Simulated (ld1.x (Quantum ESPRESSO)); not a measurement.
Building the PAW potential for Np (Z = 93) (PBE, fully relativistic).

ld1.x (Quantum ESPRESSO) 7.5 was run on this input:

```
&input
   title='Np', zed=93., rel=2, dft='PBE', iswitch=3,
   config='[Rn] 5f5 6d0 7s2 7p0', rel_dist='average',
   nld=7, rlderiv=3.80, eminld=-5.0, emaxld=5.0, deld=0.02
 /
 &inputp
   pseudotype=3, lpaw=.true., tm=.true., lloc=-2, rcloc=0.55,
   nlcc=.true., new_core_ps=.true.,
   which_augfun='PSQ', rmatch_augfun_nc=.true.,
   file_pseudopw='Np.UPF', file_wfcaegen='ae.wfc', file_wfcncgen='nc.wfc', file_beta='beta', file_chi='chi', file_wfcusgen='us.wfc'
 /
8
6S  1  0   2.00   0.00  0.65  0.70  0.0
7S  2  0   2.00   0.00  0.65  0.70  0.0
6P  2  1   6.00   0.00  2.40  3.15  0.0
7P  3  1   0.00   0.00  2.40  3.15  0.0
6D  3  2   0.00   0.00  2.50  3.50  0.0
6D  3  2   0.00   0.30  2.50  3.50  0.0
5F  4  3   5.00   0.00  1.30  1.45  0.0
5F  4  3   0.00   0.70  1.30  1.45  0.0
 &test
   configts(1)='5f5 6s2 6p6 6d0 7s2 7p0'
 /
```

Command:

```bash
ld1.x < Np.in > Np.out
```

Resulting log (shortened: banner, matrices, multipoles, cross overlaps and the repeated all-electron block are left out):

```
[... start of the log left out ...]

     Wfc 7S LC norm =  0.99996724 SC norm =  0.00003136 missing  0.00000141
     Speed at rcutus      0.293 a.u.,  v/c =  0.002136,  (v/c)^2 =  0.00000456

     Wfc 6P LC norm =  0.99976462 SC norm =  0.00023537 missing  0.00000001
     Speed at rcutus      0.218 a.u.,  v/c =  0.001592,  (v/c)^2 = -0.00000253

     Wfc 6P LC norm =  0.99982488 SC norm =  0.00017501 missing  0.00000011
     Speed at rcutus      0.240 a.u.,  v/c =  0.001753,  (v/c)^2 = -0.00000307

     Wfc 7P LC norm =  0.99998368 SC norm =  0.00001615 missing  0.00000017
     Speed at rcutus      0.292 a.u.,  v/c =  0.002131,  (v/c)^2 =  0.00000454

     Wfc 7P LC norm =  0.99998833 SC norm =  0.00000998 missing  0.00000169
     Speed at rcutus      0.184 a.u.,  v/c =  0.001345,  (v/c)^2 =  0.00000181

     Wfc 6D LC norm =  0.99994748 SC norm =  0.00005249 missing  0.00000003
     Speed at rcutus      0.359 a.u.,  v/c =  0.002623,  (v/c)^2 =  0.00000688

     Wfc 6D LC norm =  0.99995616 SC norm =  0.00004118 missing  0.00000267
     Speed at rcutus      0.369 a.u.,  v/c =  0.002696,  (v/c)^2 =  0.00000727

     Wfc 5F LC norm =  0.99969822 SC norm =  0.00030178 missing  0.00000000
     Speed at rcutus      1.831 a.u.,  v/c =  0.013361,  (v/c)^2 =  0.00017853

     Wfc 5F LC norm =  0.99971854 SC norm =  0.00028106 missing  0.00000040
     Speed at rcutus      1.831 a.u.,  v/c =  0.013364,  (v/c)^2 =  0.00017858
      Wfc-us  6S rcutus= 0.699  Estimated cut-off energy=   136.27 Ry
      l=   0 integral=    0.000002494 r(ikk)     0.792470900

 %%%%%%%%%%%%%%%%%%%%%%%%%%%%%%%%%%%%%%%%%%%%%%%%%%%%%%%%%%%%%%%%%%%%%%%%%%%%%%
     Error in routine compute_chi (1):
     chi too large beyond r_c
 %%%%%%%%%%%%%%%%%%%%%%%%%%%%%%%%%%%%%%%%%%%%%%%%%%%%%%%%%%%%%%%%%%%%%%%%%%%%%%

     stopping ...
```

The run stopped because the function χ = (ε − T − V_loc)φ does not vanish beyond the cutoff radius.

The run took about 0.46 s on one core of a shared server CPU.
